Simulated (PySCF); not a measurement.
A species of formula C6H10O2S has this rotational fingerprint, computed with PBE0/pcSseg-1 in PySCF (dipole) on a GFN2-xTB geometry, gas phase:

- Rotational constants: A = 2037, B = 1461, C = 1054 MHz
- Dipole components: |μa| = 1.43 D, |μb| = 4.90 D, |μc| = 0.68 D
- Inertial defect: -114.84 u·Å²
- κ: -0.17

**Question.** Which candidate fits, each taken in the one conformer that was computed?
A. `[CH3:1][CH2:2][C@@H:3]1[CH2:4][CH:5]=[CH:6][S:7]1(=[O:8])=[O:9]` with C1–C2–C3–C4 -176°, C2–C3–C4–C5 -141°, C3–C4–C5–C6 14°, C5–C6–S7–O8 101°, C2–C3–S7–C6 143°
B. `C1[C@H]2S(=O)([C@H](CC2)C1)=O`
C. `[O:1]=[CH:2][C@H:3]1[CH2:4][CH2:5][S@@:6](=[O:7])[CH2:8][CH2:9]1` with O1–C2–C3–C4 -136°, C2–C3–C4–C5 -173°, C3–C4–C5–S6 -67°, C4–C5–S6–O7 -46°, C5–S6–C8–C9 -61°
D. `[CH3:1][CH2:2][O:3][C@@H:4]1[CH2:5][C:6](=[O:7])[CH2:8][S:9]1` with C1–C2–O3–C4 78°, C2–O3–C4–C5 -174°, O3–C4–C5–C6 -82°, C4–C5–C6–O7 160°, C5–C6–C8–S9 -7°, C6–C8–S9–C4 25°
E. `[CH3:1][CH2:2][C@@H:3]1[CH:4]=[CH:5][S:6](=[O:7])(=[O:8])[CH2:9]1` with C1–C2–C3–C4 55°, C2–C3–C4–C5 -111°, C4–C5–S6–O7 107°, C5–S6–C9–C3 14°, C2–C3–C9–S6 106°

**Answer.** A. It is CC[C@@H]1CC=CS1(=O)=O, an asymmetric top, point group C1. The candidates at the same level (rigid rotor, commonest isotopes):

| SMILES | A (MHz) | B (MHz) | C (MHz) | μa (D) | μb (D) | μc (D) | Δ (u·Å²) | point group | rotor |
| --- | --- | --- | --- | --- | --- | --- | --- | --- | --- |
| CCO[C@@H]1CC(=O)CS1 | 2606 | 890.6 | 758.7 | 2.68 | 0.60 | 0.84 | -95.30 | C1 | asymmetric top |
| CC[C@@H]1C=CS(=O)(=O)C1 | 2572 | 1162 | 1068 | 4.73 | 2.60 | 0.13 | -158.46 | C1 | asymmetric top |
| O=C[C@H]1CC[S@@](=O)CC1 | 2824 | 914.1 | 829.1 | 0.45 | 2.14 | 4.05 | -122.29 | C1 | near-prolate asymmetric top |
| CC[C@@H]1CC=CS1(=O)=O | 2037 | 1461 | 1054 | 1.43 | 4.90 | 0.68 | -114.84 | C1 | asymmetric top |
| O=S1(=O)[C@H]2CC[C@@H]1CC2 | 2166 | 1723 | 1422 | 5.15 | 0.00 | 0.00 | -171.24 | C2v | asymmetric top |

`O=S1(=O)[C@H]2CC[C@@H]1CC2` has C 35 % too high; `CC[C@@H]1C=CS(=O)(=O)C1` has A 26 % too high; `CCO[C@@H]1CC(=O)CS1` has B 39 % too low; `O=C[C@H]1CC[S@@](=O)CC1` has A 39 % too high. No structure here is proved a minimum.

Timing: 5 timed runs behind this (PBE0/pcSseg-1 NMR shielding; inputs of 19 atoms) needed 39 to 73 s of wall time each (median 40 s), on one thread of Arm Neoverse N1 (where recorded). Some hosts were shared, so the times are rough.
